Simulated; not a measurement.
Correlation energies from several functionals, in hartree. Species: Fr+ [Rn]; Pb2+ [Hg]; Tb47+ [Ar]; K4+ [Ne] 3s2 3p3; Tl3+ [Xe] 4f14 5d10. All-electron calculation, non-relativistic Kohn-Sham, PBE, spin-polarised, spherical densities, point nucleus. Program: a radial shooting solver on a logarithmic mesh with Libxc functionals. Every spin shell is full or empty, so the densities are truly spherical. Functionals are evaluated on that one density, not self-consistently.

functional      Fr+     Pb2+     Tb47+       K4+     Tl3+
PW92        -9.0607  -8.4609   -2.2725   -1.2617  -8.3075
Wigner      -4.6569  -4.3463   -1.0010  -0.71596  -4.2510
Chachiyo    -8.9643  -8.3701   -2.2579   -1.2371  -8.2187
PBEsol      -5.9942  -5.5713   -1.0525  -0.67496  -5.4704
LYP         -4.6951  -4.3966  -0.94548  -0.63292  -4.3066
PW91        -5.7486  -5.3433   -1.0599  -0.63821  -5.2509
AM05        -8.5491  -7.9778   -2.0807   -1.1451  -7.8356
OP (B88)    -4.6090  -4.3140  -0.95436  -0.60547  -4.2396
revTPSS     -5.4037  -5.0190  -0.90876  -0.59263  -4.9296
SCAN        -5.3820  -5.0103  -0.89910  -0.57419  -4.9034
B95         -6.6693  -6.1951   -1.3861  -0.69787  -6.0845
Tao-Mo      -5.2433  -4.8715  -0.84485  -0.52768  -4.7870

Cost: 5 timed runs behind this took 0.1 to 0.29 s of wall time each (median 0.25 s), on one thread (processor not recorded).
